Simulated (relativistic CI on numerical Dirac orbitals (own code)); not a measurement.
Sensitivity of the levels of Bk73+ to α and to the nuclear radius

Calculated at this level of theory: Dirac-Coulomb-Breit CI, separate exchange-only KLI orbitals for each configuration, derivatives by finite differences, unscaled Slater integrals, QED left out (own radial code, finite nucleus).

Configurations in the expansion (outside the closed core [Ne]): 3s2.3p6.3d6, 3s2.3p5.3d7, 3s2.3p4.3d8, 3s.3p6.3d7, 3p6.3d8, 3s.3p5.3d8, 3s2.3p6.3d5.4s, 3s2.3p6.3d5.4p. Levels of other configurations are missing.

With x = (α/α₀)² − 1 an excitation energy changes as ω = ω₀ + qx; K = 2q/ω₀ is the relative enhancement. Terms are leading LS components, so labels can repeat. The field-shift factor is F = δν/δ⟨r²⟩ for the transition from the lowest level.

Lowest level 3s2.3p6.3d6 3F_4.

```
           Level  ω₀ (cm⁻¹)   q (cm⁻¹)  F (GHz/fm²)
3s2.3p6.3d6 3P_2     100983      21020       -0.648
3s2.3p6.3d6 3P_0     341073      61100          9.6
3s2.3p6.3d6 5D_4    1956332  2.099e+06          202
3s2.3p6.3d6 5D_3    1958934  2.119e+06          202
3s2.3p6.3d6 5D_1    2020482  2.132e+06          203
3s2.3p6.3d6 3H_6    2031409  2.058e+06          203
3s2.3p6.3d6 3G_5    2039154  2.076e+06          203
3s2.3p6.3d6 3F_2    2134632   2.11e+06          201
3s2.3p6.3d6 3D_3    2151013  2.102e+06          204
3s2.3p6.3d6 3P_0    2248376  2.105e+06          204
3s2.3p6.3d6 1G_4    2317149  2.109e+06          209
3s2.3p6.3d6 3P_1    2340981  2.143e+06          208
3s2.3p6.3d6 3F_3    2341569  2.116e+06          208
3s2.3p6.3d6 1D_2    2346183  2.137e+06          209
3s2.3p6.3d6 5D_2    3970518  4.235e+06          403
3s2.3p6.3d6 5D_0    3999465  4.236e+06          407
3s2.3p6.3d6 3H_4    4021316  4.202e+06          405
3s2.3p6.3d6 5D_3    4060007  4.212e+06          405
3s2.3p6.3d6 3H_5    4066295  4.186e+06          406
3s2.3p6.3d6 1I_6    4091585  4.161e+06          407
3s2.3p6.3d6 3F_3    4159883  4.214e+06          407
3s2.3p6.3d6 3D_1    4175641  4.217e+06          404
3s2.3p6.3d6 1G_4    4186992  4.185e+06          407
```

At this charge energies of transitions that change n are usually good to better than 1 %, and those within a shell (Δn = 0) to a few per cent.

Which transition from the lowest level has the largest |K|?

3s2.3p6.3d6 5D_3 at 1958934 cm⁻¹, K = 2.16.
